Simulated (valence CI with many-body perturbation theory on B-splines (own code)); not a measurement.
# Fm85+: what each term of the Hamiltonian does

Calculated by configuration interaction combined with many-body perturbation theory (CI+MBPT): five valence electrons over a frozen Dirac-Fock core [Ne], a basis of 9 s, 9 p, 8 d, 6 f, 3 g, 1 h functions for each j, with the one-electron correlation potential Σ1, the two-electron term Σ2, the three-electron term Σ3, Breit, model QED; selected CI, second order for the rest (own B-spline code, finite nucleus).

No measured spectrum was set against this ion. As an estimate, large intervals hold to a few tenths of a per cent, small ones and those within an open d or f shell to about a per cent. Among the levels kept, up to 620 cm⁻¹ of a level comes from second order outside the variational space, and about a tenth of that is noise between levels of different J, which matters for small intervals.

Each rung adds one term. CI alone is the Dirac-Coulomb CI over the frozen core; QED comes last and gives the full result, which names the levels. Energies are above (3s^2 3p1/2^2 3p3/2) J=3/2 on the same rung, in Ry.

Levels are named by their leading jj configuration (3d3/2^4 stands for four electrons in 3d with j = 3/2), which in mixed levels can hold well under half, so a name can repeat and another be missing. Letters in brackets count levels of one name in rising energy.

```tsv
Level	CI alone	+ Σ1	+ Σ2	+ Σ3	+ Breit	Full
(3s^2 3p1/2^2 3d3/2) J=3/2	25.38	25.35	25.33	25.31	25.28	25.00
(3s^2 3p1/2^2 3d5/2) J=5/2	51.27	51.27	51.22	51.19	50.65	50.43
(3s^2 3p1/2 3p3/2^2) J=3/2	117.04	117.08	117.11	117.11	115.81	115.83
(3s^2 3p1/2 3p3/2^2) J=5/2	118.30	118.34	118.37	118.36	116.94	116.96
(3s^2 3p1/2 3p3/2^2) J=1/2	119.87	119.90	119.93	119.92	118.66	118.68
(3s 3p1/2^2 3p3/2^2) J=5/2	138.58	138.59	138.61	138.62	138.08	137.20
(3s^2 3p1/2 3p3/2 3d3/2) J=3/2 [a]	140.90	140.91	140.92	140.91	139.94	139.45
(3s 3p1/2^2 3p3/2^2) J=1/2	141.60	141.61	141.62	141.62	140.83	140.29
(3s^2 3p1/2 3p3/2 3d3/2) J=5/2 [a]	142.09	142.10	142.10	142.09	140.62	140.36
(3s^2 3p1/2 3p3/2 3d3/2) J=1/2 [a]	142.46	142.47	142.48	142.46	141.41	140.92
(3s^2 3p1/2 3p3/2 3d3/2) J=3/2 [b]	142.73	142.74	142.73	142.72	141.54	141.12
(3s^2 3p1/2 3p3/2 3d3/2) J=7/2	143.43	143.44	143.45	143.43	141.82	141.57
(3s^2 3p1/2 3p3/2 3d3/2) J=5/2 [b]	146.90	146.91	146.88	146.85	145.46	145.18
(3s^2 3p1/2 3p3/2 3d3/2) J=1/2 [b]	148.36	148.37	148.32	148.29	147.20	146.79
(3s^2 3p1/2 3p3/2 3d3/2) J=3/2 [c]	148.90	148.91	148.83	148.81	147.80	147.28
(3s 3p1/2^2 3p3/2 3d3/2) J=5/2 [a]	163.58	163.56	163.55	163.54	163.05	161.85
(3s 3p1/2^2 3p3/2 3d3/2) J=3/2 [a]	163.68	163.66	163.65	163.64	163.22	162.03
(3s 3p1/2^2 3p3/2 3d3/2) J=1/2 [a]	163.95	163.93	163.92	163.92	163.59	162.39
(3s 3p1/2^2 3p3/2 3d3/2) J=7/2	164.95	164.93	164.92	164.91	164.30	163.10
(3s^2 3p1/2 3p3/2 3d5/2) J=7/2 [a]	166.32	166.35	166.36	166.34	164.48	164.29
(3s 3p1/2^2 3p3/2 3d3/2) J=3/2 [b]	166.44	166.42	166.39	166.38	165.77	164.71
(3s^2 3p1/2 3d3/2^2) J=5/2	166.95	166.93	166.90	166.88	165.76	165.00
(3s^2 3p1/2 3p3/2 3d5/2) J=9/2	167.82	167.86	167.87	167.84	165.75	165.56
(3s^2 3p1/2 3p3/2 3d5/2) J=3/2 [a]	167.82	167.85	167.84	167.82	166.00	165.80
(3s 3p1/2^2 3p3/2 3d3/2) J=1/2 [b]	167.82	167.80	167.77	167.75	167.21	166.16
(3s^2 3p1/2 3p3/2 3d5/2) J=5/2 [a]	168.31	168.35	168.34	168.32	166.37	166.18
(3s^2 3p1/2 3p3/2 3d5/2) J=5/2 [b]	169.89	169.93	169.89	169.86	168.02	167.82
(3s 3p1/2^2 3p3/2 3d3/2) J=5/2 [b]	169.85	169.83	169.77	169.74	168.88	167.90
(3s^2 3p1/2 3p3/2 3d5/2) J=7/2 [b]	170.50	170.53	170.51	170.48	168.45	168.26
(3s^2 3p1/2 3p3/2 3d5/2) J=3/2 [b]	171.27	171.30	171.29	171.25	169.43	169.24
(3s^2 3p1/2 3p3/2 3d5/2) J=1/2	171.46	171.49	171.47	171.43	169.71	169.51
```

(1) How does the ionisation energy move along the ladder, and which term matters most?

Answers

(1) CI alone 12411, + Σ1 12412, + Σ2 12413, + Σ3 12412, + Breit 12399, + QED 12396 eV. The largest step is Breit, -14 eV. NIST lists 12390 ± 220 eV (theoretical).

The calculation behind this took 5 min on one thread of Arm Neoverse N1. The host was shared, so the time is rough.
